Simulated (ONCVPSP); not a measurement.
**Pseudopotential generation for tin: ONCV, PBE, scalar-relativistic.**

Input for ONCVPSP 4.0.1:

```
# ATOM AND REFERENCE CONFIGURATION
# atsym  z   nc   nv     iexc    psfile
  Sn 50.00    6    5        4      upf
#
#   n    l    f
    1    0    2.00
    2    0    2.00
    2    1    6.00
    3    0    2.00
    3    1    6.00
    3    2   10.00
    4    0    2.00
    4    1    6.00
    4    2   10.00
    5    0    2.00
    5    1    2.00
#
# PSEUDOPOTENTIAL AND OPTIMIZATION
# lmax
    2
#
#   l,   rc,      ep,       ncon, nbas, qcut
    0    1.15    0.00    4    9   10.70
    1    1.55    0.00    4    8    8.20
    2    1.70    0.00    3    8    8.90
#
# LOCAL POTENTIAL
# lloc, lpopt,  rc(5),   dvloc0
    4    2    1.15    1.00
#
# VANDERBILT-KLEINMAN-BYLANDER PROJECTORs
# l, nproj, debl
    0    2    3.70
    1    2    3.50
    2    1    2.70
#
# MODEL CORE CHARGE
# icmod, fcfact, rcfact
    3    4.25    1.35
#
# LOG DERIVATIVE ANALYSIS
# epsh1, epsh2, depsh
   -6.00    5.00    0.04
#
# OUTPUT GRID
# rlmax, drl
    6.00    0.01
#
# TEST CONFIGURATIONS
# ncnf
    4
# nvcnf
#   n    l    f
    5
    4    0    2.00
    4    1    6.00
    4    2   10.00
    5    0    2.00
    5    1    1.00
#
    5
    4    0    2.00
    4    1    6.00
    4    2   10.00
    5    0    2.00
    5    1    0.00
#
    5
    4    0    2.00
    4    1    6.00
    4    2   10.00
    5    0    1.00
    5    1    0.00
#
    5
    4    0    2.00
    4    1    6.00
    4    2   10.00
    5    0    0.00
    5    1    0.00
#
```

Command:

```bash
oncvpsp.x < Sn.dat > Sn.out
```

Output (shortened: citation, most of the input echo, consistency checks and plot data are left out):

```
ONCVPSP  (Optimized Norm-Conservinng Vanderbilt PSeudopotential)
scalar-relativistic version 4.0.1

#   n    l    f        energy (Ha)
    1    0    2.00    -1.0662547E+03
    2    0    2.00    -1.6096598E+02
    2    1    6.00    -1.4449653E+02
    3    0    2.00    -3.1062333E+01
    3    1    6.00    -2.5680795E+01
    3    2   10.00    -1.7397997E+01
    4    0    2.00    -4.9218508E+00
    4    1    6.00    -3.2964217E+00
    4    2   10.00    -9.4956597E-01
    5    0    2.00    -3.8767815E-01
    5    1    2.00    -1.3576403E-01

Reference configufation results
  iterations    25
  all-electron total energy (Ha)   -6.17720227D+03

Begin loop to  construct optimized pseudo wave functions
and semi-local pseudopoentials for all angular momenta

Calculating optimized projector #   1

 for l=   0

    Fraction of norm inside rc  0.881922
    Optimizing pswf for qcut=  10.70 a_B^-1,  ecut=  57.29 Ha
    Residual kinetic energy error=  7.48D-06 Ha

    Energy error per electron        Cutoff
         Ha          eV             Ha
         0.01000     0.27211       36.34
         0.00100     0.02721       44.38
         0.00010     0.00272       50.42
         0.00001     0.00027       57.46

Calculating optimized projector #   2

 for l=   0

    Fraction of norm inside rc  0.047707
    Optimizing pswf for qcut=  10.70 a_B^-1,  ecut=  57.29 Ha
    Residual kinetic energy error=  3.91D-06 Ha

    Energy error per electron        Cutoff
         Ha          eV             Ha
         0.01000     0.27211       30.47
         0.00100     0.02721       40.88
         0.00010     0.00272       48.54
         0.00001     0.00027       54.67

Calculating optimized projector #   1

 for l=   1

    Fraction of norm inside rc  0.966058
    Optimizing pswf for qcut=   8.21 a_B^-1,  ecut=  33.68 Ha
    Residual kinetic energy error=  1.76D-06 Ha

    Energy error per electron        Cutoff
         Ha          eV             Ha
         0.01000     0.27211       19.46
         0.00100     0.02721       24.29
         0.00010     0.00272       28.13
         0.00001     0.00027       31.29

Calculating optimized projector #   2

 for l=   1

    Fraction of norm inside rc  0.048605
    Optimizing pswf for qcut=   8.21 a_B^-1,  ecut=  33.68 Ha
    Residual kinetic energy error=  6.31D-07 Ha

    Energy error per electron        Cutoff
         Ha          eV             Ha
         0.01000     0.27211       14.13
         0.00100     0.02721       19.55
         0.00010     0.00272       24.01
         0.00001     0.00027       27.61

Calculating optimized projector #   1

 for l=   2

    Fraction of norm inside rc  0.898825
    Optimizing pswf for qcut=   8.91 a_B^-1,  ecut=  39.65 Ha
    Residual kinetic energy error=  1.67D-06 Ha

    Energy error per electron        Cutoff
         Ha          eV             Ha
         0.01000     0.27211       25.11
         0.00100     0.02721       29.93
         0.00010     0.00272       33.79
         0.00001     0.00027       37.44

Construct Vanderbilt / Kleinmman-Bylander projectors

B matrix Hermiticity error, ll=   0
   1   2    8.5460E-04

  Orthonormal projector coefficients  2.5775E+01 -1.6856E+00

B matrix Hermiticity error, ll=   1
   1   2    3.6550E-04

  Orthonormal projector coefficients -1.8795E+00  7.6849E-01

Model core correction analysis
  based on d2Exc/dn_idn_j

d2excae - all-electron derivatives

   -3.540356D-02   -3.215368D-02   -2.363178D-02   -2.442210D-03
   -1.209593D-03
   -3.215380D-02   -3.032038D-02   -2.383327D-02   -2.851232D-03
   -1.253863D-03
   -2.363196D-02   -2.383336D-02   -2.243287D-02   -6.464455D-03
   -2.778166D-03
   -2.442141D-03   -2.851067D-03   -6.464000D-03   -2.582031D-02
   -2.049518D-02
   -1.209594D-03   -1.253824D-03   -2.777884D-03   -2.049358D-02
   -2.344437D-02

d2excps - pseudofunction derivatives with no core correction

   -4.029580D-02   -3.664757D-02   -2.475143D-02   -3.027330D-03
   -1.494601D-03
   -3.664774D-02   -3.434372D-02   -2.444678D-02   -3.527699D-03
   -1.582495D-03
   -2.475171D-02   -2.444688D-02   -2.394042D-02   -6.537710D-03
   -2.775681D-03
   -3.027307D-03   -3.527588D-03   -6.537262D-03   -2.582456D-02
   -2.051067D-02
   -1.494623D-03   -1.582480D-03   -2.775399D-03   -2.050906D-02
   -2.345604D-02

rms 2nd derivative error    1.876536E-03

rmatch, rhocmatch    0.5479   38.3822

Teter function model core charge with specified parameters

d2excps - pseudofunction derivatives with core correction

   -3.468284D-02   -3.133295D-02   -2.307202D-02   -2.439404D-03
   -1.169640D-03
   -3.133312D-02   -2.909864D-02   -2.299051D-02   -2.953356D-03
   -1.251098D-03
   -2.307217D-02   -2.299051D-02   -2.354648D-02   -6.341585D-03
   -2.679263D-03
   -2.439341D-03   -2.953201D-03   -6.341136D-03   -2.576626D-02
   -2.047679D-02
   -1.169640D-03   -1.251058D-03   -2.678980D-03   -2.047519D-02
   -2.343555D-02

rms 2nd derivative error    5.186201E-04

Pseudoatom total energy -212.886818

Diagnostic tests using Vanderbilt-Kleinman-Bylander pseudopotentials
  1 or more projectors used as specified by nproj input data

   l    rcore       rmatch      e in        delta e   norm test  slope test

   0   1.1504465   1.1853766  -4.9218508  -0.0000132   1.0002917   1.0002974
   0   1.1504465   1.1853766  -0.3876781   0.0000198   1.0000988   1.0000899

   1   1.5515489   1.5986573  -3.2964217   0.0000091   1.0002538   1.0002463
   1   1.5515489   1.5986573  -0.1357640   0.0000061   1.0000494   1.0000379

   2   1.7073917   1.7592318  -0.9495660  -0.0000211   0.9999832   0.9999846

 Testing for bound ghosts
   n   l    E NL Schr. Eq   E Basis Diag.   E Cutoff

   1   0       -4.921864       -4.921859    264.46
   2   0       -0.387658       -0.221017    264.46

   2   1       -3.296413       -3.296412    126.75
   3   1       -0.135758       -0.052209    126.75

   3   2       -0.949587       -0.949528     89.01

 Testing for highly-localized positive-energy ghosts
       l    <radius>/rc     E Basis Diag.   E Cutoff

       0        0.873961       42.341270    264.46  WARNING - GHOST(+)

Test configuration 0

   n   l     f        eae           eps        diff
   1   0  2.0000-1066.25467375
   2   0  2.0000 -160.96597558
   2   1  6.0000 -144.49652697
   3   0  2.0000  -31.06233310
   3   1  6.0000  -25.68079503
   3   2 10.0000  -17.39799707
   4   0  2.0000   -4.92185075   -4.92186391   -1.32D-05
   4   1  6.0000   -3.29642165   -3.29641251    9.14D-06
   4   2 10.0000   -0.94956597   -0.94958702   -2.11D-05
   5   0  2.0000   -0.38767815   -0.38765839    1.98D-05
   5   1  2.0000   -0.13576403   -0.13575793    6.10D-06

    Total energies and differences
      AE_ref= -6.17720227D+03  AE_tst= -6.17720227D+03  dif=  0.00D+00
      PS_ref= -2.12886818D+02  PS_tst= -2.12886818D+02  dif= -3.13D-12
      PSP excitation error=  3.13D-12

Test configuration 1

   n   l     f        eae           eps        diff
   1   0  2.0000-1066.55068153
   2   0  2.0000 -161.26053810
   2   1  6.0000 -144.79125816
   3   0  2.0000  -31.35649982
   3   1  6.0000  -25.97497354
   3   2 10.0000  -17.69213282
   4   0  2.0000   -5.21546190   -5.21578676   -3.25D-04
   4   1  6.0000   -3.59004514   -3.59032644   -2.81D-04
   4   2 10.0000   -1.24234697   -1.24242206   -7.51D-05
   5   0  2.0000   -0.65457098   -0.65455787    1.31D-05
   5   1  1.0000   -0.37688501   -0.37688494    6.34D-08

    Total energies and differences
      AE_ref= -6.17720227D+03  AE_tst= -6.17694963D+03  dif=  2.53D-01
      PS_ref= -2.12886818D+02  PS_tst= -2.12634122D+02  dif=  2.53D-01
      PSP excitation error= -5.37D-05

Test configuration 2

   n   l     f        eae           eps        diff
   1   0  2.0000-1066.90399174
   2   0  2.0000 -161.61071842
   2   1  6.0000 -145.14177741
   3   0  2.0000  -31.70583312
   3   1  6.0000  -26.32432809
   3   2 10.0000  -18.04140377
   4   0  2.0000   -5.56333951   -5.56436543   -1.03D-03
   4   1  6.0000   -3.93780369   -3.93874164   -9.38D-04
   4   2 10.0000   -1.58788824   -1.58812172   -2.33D-04
   5   0  2.0000   -0.95884427   -0.95888171   -3.74D-05

    Total energies and differences
      AE_ref= -6.17720227D+03  AE_tst= -6.17643687D+03  dif=  7.65D-01
      PS_ref= -2.12886818D+02  PS_tst= -2.12121218D+02  dif=  7.66D-01
      PSP excitation error= -1.97D-04

Test configuration 3

   n   l     f        eae           eps        diff
   1   0  2.0000-1067.35626714
   2   0  2.0000 -162.05694049
   2   1  6.0000 -145.58836272
   3   0  2.0000  -32.15155356
   3   1  6.0000  -26.77004380
   3   2 10.0000  -18.48691268
   4   0  2.0000   -6.00630796   -6.00865699   -2.35D-03
   4   1  6.0000   -4.38002415   -4.38216588   -2.14D-03
   4   2 10.0000   -2.02354475   -2.02429259   -7.48D-04
   5   0  1.0000   -1.32156155   -1.32178444   -2.23D-04

    Total energies and differences
      AE_ref= -6.17720227D+03  AE_tst= -6.17529867D+03  dif=  1.90D+00
      PS_ref= -2.12886818D+02  PS_tst= -2.10982685D+02  dif=  1.90D+00
      PSP excitation error= -5.28D-04

Test configuration 4

psatom: WARNING lschvkbb convergence error n,l,iter=   3   1   4
ea(ii),et,emin,emax -1.470440E-01 -1.617484E-01 -1.617484E-01 -1.617484E-01
run_config: WARNING for fully non-local PS atom, stg. 1
 WARNING no output for configuration 5
```

The run took about 5.4 s on one core of a shared server CPU.
